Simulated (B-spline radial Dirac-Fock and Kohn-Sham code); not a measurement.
# Ionisation of each subshell: Ac⁶²⁺

System: actinium as Ac⁶²⁺ in the configuration [Ar] 3d9; nuclear rms radius 5.6697 fm (A = 227).

Method: Dirac-Fock energy differences between relaxed states, corrected for Breit and QED terms. Computed with a radial finite-basis atomic code. The model has no electron correlation. Energies are counted from the vacuum level.

All terms are in eV, carry their sign (relaxation lowers the binding energy) and add up to the binding energy; ⟨r⟩ is the mean radius of the orbital in the initial state.

| subshell | −ε (Koopmans) | relaxation | Breit | self-energy | vacuum polarisation | binding energy | ⟨r⟩ (bohr) |
| --- | --- | --- | --- | --- | --- | --- | --- |
| K | 111536.1 | -54.82 | -425.36 | -299.24 | 71.26 | 110827.9 | 0.014 |
| L1 | 23921.1 | -18.89 | -53.11 | -48.32 | 11.01 | 23811.8 | 0.059 |
| L2 | 23180.6 | -23.44 | -87.03 | -3.74 | 1.17 | 23067.6 | 0.048 |
| L3 | 19903.6 | -18.99 | -47.97 | -4.61 | -0.29 | 19831.7 | 0.058 |
| M1 | 8711.5 | -2.85 | -12.09 | -12.06 | 2.71 | 8687.2 | 0.151 |
| M2 | 8389.0 | -3.57 | -19.56 | -1.38 | 0.34 | 8364.8 | 0.142 |
| M3 | 7588.2 | -2.66 | -10.51 | -1.44 | -0.07 | 7573.5 | 0.157 |
| M4,5 | 7008.0 | -3.74 | -7.52 | 0.29 | -0.08 | 6996.9 | 0.140 |

For the deepest level, K (1s), the Breit terms make up -0.384 % of the binding energy, QED -0.206 % and orbital relaxation -0.049 %.

Spin-orbit splittings: 2p 3235.8 eV, 3p 791.3 eV.

Going to the tabulated ground configuration of the next ion removes an electron from M4,5 (3d), computed at 6996.9 eV. NIST lists 6923 ± 15 eV as the ionisation energy of this species (theoretical), -73.90 eV from the computed value. Where a p, d or f shell is open in either ion the computed value averages over both j values and all terms, while the table refers to the lowest levels; that difference holds spin-orbit splitting (largest in heavy or highly charged ions), term energies where several electrons share open shells, and correlation, and it can reach 10 % or more.
